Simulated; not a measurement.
Start from `[CH3][Ta]([F])(=[S])[Cl]` and change one atom or group to get `[CH3][Ta]([F])([F])=[S]`.

PBE0-D4/def2-TZVP geometries, multiplicity 1.

Elements past krypton have def2 core potentials.

| property | `[CH3][Ta]([F])(=[S])[Cl]` |
| --- | --- |
| LUMO energy (ωB97M-V/def2-TZVPP) / eV | -0.29 |
| HOMO energy (PBE/def2-TZVPP) / eV | -6.77 |
| LUMO energy (B3LYP/def2-TZVPP) / eV | -2.58 |
| HOMO–LUMO gap (PBE0/def2-TZVPP) / eV | 5.56 |
| HOMO–LUMO gap (ωB97M-V/def2-TZVPP) / eV | 9.74 |
| HOMO energy (B3LYP/def2-TZVPP) / eV | -7.69 |

Problem. Give the same properties after the change, and the shifts. (Estimate.)

Solution. The program gave:
```csv
property,`[CH3][Ta]([F])([F])=[S]`,shift
LUMO energy (ωB97M-V/def2-TZVPP) / eV,0.12,0.41
HOMO energy (PBE/def2-TZVPP) / eV,-6.70,0.07
LUMO energy (B3LYP/def2-TZVPP) / eV,-2.22,0.36
HOMO–LUMO gap (PBE0/def2-TZVPP) / eV,5.91,0.35
HOMO–LUMO gap (ωB97M-V/def2-TZVPP) / eV,10.12,0.38
HOMO energy (B3LYP/def2-TZVPP) / eV,-7.65,0.04
```

B3LYP here is the variant with VWN-RPA as its local correlation; programs differ in this.

Positive LUMOs are unbound, so they and the gaps depend on the basis.

Wall times of runs on species here (8 atoms): PBE0-D4/def2-TZVPP single point (2 runs), 2.1 to 2.7 s each; PBE0-D4/def2-TZVP vibrational analysis (2 runs), 68 to 97 s each. They ran on 4 threads of AMD EPYC 9R45 or Arm Neoverse V2. The hosts were shared with other jobs. The program was a development build.
